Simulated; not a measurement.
Input (CCSD(T)/def2-SVPD):

Input:
```yaml
crystal:
  periodic: [false, false, false]
  atoms:
    - {symbol: Mo, position_ang: [0.01629055, 0.03029503, -0.00753515]}
    - {symbol: H, position_ang: [0.64321242, 0.66943727, 1.48701902]}
    - {symbol: H, position_ang: [-1.17163931, -0.44224044, 1.11528431]}
    - {symbol: H, position_ang: [0.44757906, -1.38192945, 0.83792503]}
    - {symbol: H, position_ang: [0.86443269, -1.12127866, -0.94081298]}
    - {symbol: H, position_ang: [0.12187095, 0.70070351, -1.66249241]}
    - {symbol: H, position_ang: [-1.58965902, 0.30291652, -0.52044651]}
basis:
  gaussian:
    orbitals: def2-SVPD
total_charge: -1
magnetization: {spin_polarized: true, initial_magnetization: 1}
correlation: {method: ccsd_t, electrons: outside_noble_gas}
output: {forces: true}
```

Output:

```
Functional definition: HF
integrals: 0.12 GiB planned
805 factors; integrals over basis functions are off by at most 1.2e-3 eV
mean field: 0.22 GiB planned
mean field evaluation 1: about -1924.9208 eV, gradient 2.3e1 eV
mean field evaluation 2: about -1924.9375 eV, gradient 2.3e1 eV
mean field evaluation 4: about -1927.8165 eV, gradient 2.2e0 eV
mean field evaluation 8: about -1927.9191 eV, gradient 3.5e-1 eV
mean field evaluation 16: about -1927.9320 eV, gradient 1.6e-6 eV
mean field evaluation 32: about -1921.4821 eV, gradient 2.9e1 eV
mean field evaluation 64: about -1922.1674 eV, gradient 1.2e1 eV
mean field evaluation 96: about -1924.9259 eV, gradient 6.8e-4 eV
mean field evaluation 128: about -1924.5582 eV, gradient 3.6e0 eV
mean field evaluation 160: about -1926.9104 eV, gradient 4.8e-4 eV
mean field evaluation 192: about -1926.9104 eV, gradient 1.5e-2 eV
mean field evaluation 224: about -1926.9104 eV, gradient 1.5e-2 eV
mean field evaluation 256: about -1926.1996 eV, gradient 8.0e-3 eV
mean field evaluation 288: about -1924.0857 eV, gradient 1.6e0 eV
mean field evaluation 320: about -1924.3039 eV, gradient 7.3e0 eV
mean field evaluation 352: about -1926.1996 eV, gradient 5.6e-3 eV
mean field evaluation 384: about -1924.8749 eV, gradient 2.1e0 eV
mean field evaluation 416: about -1926.9104 eV, gradient 3.5e-5 eV
mean field -1927.93197499 eV, -70.8501932815 hartree, gradient 1.6e-6 eV, S^2 0.801996; 8 other end points of the search recorded, 0 dependent functions left out
determinant -1927.93197499 eV, -70.8501932815 hartree, with singles and doubles -1936.50456912 eV, -71.1652303053 hartree
determinant -1926.91038575 eV, -70.8126505694 hartree, with singles and doubles -1935.46094253 eV, -71.1268777356 hartree
determinant -1926.19956848 eV, -70.7865285166 hartree, with singles and doubles -1934.90808413 eV, -71.1065605639 hartree
determinant -1924.92594293 eV, -70.7397236411 hartree, with singles and doubles -1933.05391055 eV, -71.0384209418 hartree
determinant -1924.60874848 eV, -70.7280669601 hartree, with singles and doubles -1932.71931399 eV, -71.0261247450 hartree
4 core orbitals not correlated
reference -1927.93197499 eV, -70.8501932815 hartree; 7, 6 occupied and 71, 72 virtual orbitals, 805 factors
densities: 0.65 GiB planned
second order -7.72431999 eV of doubles, -0.00000000 eV of singles
coupled cluster: 0.44 GiB planned
cycle   1  -8.50265686 eV  change   -2.5e-1 eV  update   2.8e-2
cycle   2  -8.51587895 eV  change   -1.3e-2 eV  update   8.9e-3
cycle   3  -8.52084172 eV  change   -5.0e-3 eV  update   4.3e-3
cycle   4  -8.52353093 eV  change   -2.7e-3 eV  update   1.7e-3
cycle   5  -8.52549037 eV  change   -2.0e-3 eV  update   9.3e-4
cycle   6  -8.52576072 eV  change   -2.7e-4 eV  update   5.1e-4
cycle   7  -8.52621722 eV  change   -4.6e-4 eV  update   2.8e-4
cycle   8  -8.52611007 eV  change    1.1e-4 eV  update   1.7e-4
cycle   9  -8.52606584 eV  change    4.4e-5 eV  update   9.8e-5
cycle  10  -8.52604004 eV  change    2.6e-5 eV  update   5.4e-5
cycle  11  -8.52604932 eV  change   -9.3e-6 eV  update   2.8e-5
cycle  12  -8.52604670 eV  change    2.6e-6 eV  update   1.4e-5
cycle  13  -8.52604818 eV  change   -1.5e-6 eV  update   6.2e-6
cycle  14  -8.52604631 eV  change    1.9e-6 eV  update   2.8e-6
cycle  15  -8.52604745 eV  change   -1.1e-6 eV  update   1.4e-6
cycle  16  -8.52604688 eV  change    5.7e-7 eV  update   7.0e-7
cycle  17  -8.52604697 eV  change   -8.8e-8 eV  update   3.1e-7
perturbative correction -0.39380145 eV, -0.0144719365 hartree
the calculation of the forces begins
Total energy: -1936.85182341 eV, -71.1779916650 hartree
Atom 0 at     0.016291     0.030295    -0.007535 Å, force     0.062720     0.141303    -0.112573 eV/Å
Atom 1 at     0.643212     0.669437     1.487019 Å, force     0.014439    -0.004370     0.099099 eV/Å
Atom 2 at    -1.171639    -0.442240     1.115284 Å, force    -0.035109    -0.016530     0.018010 eV/Å
Atom 3 at     0.447579    -1.381929     0.837925 Å, force     0.006762    -0.040830     0.010837 eV/Å
Atom 4 at     0.864433    -1.121279    -0.940813 Å, force     0.035307    -0.089778     0.015187 eV/Å
Atom 5 at     0.121871     0.700704    -1.662492 Å, force     0.004730     0.027931    -0.067014 eV/Å
Atom 6 at    -1.589659     0.302917    -0.520447 Å, force    -0.088849    -0.017726     0.036454 eV/Å
Dipole moment:     0.149158     0.247517     0.032200 e Å
```

The spin state was set by rule; other spins were not relaxed.
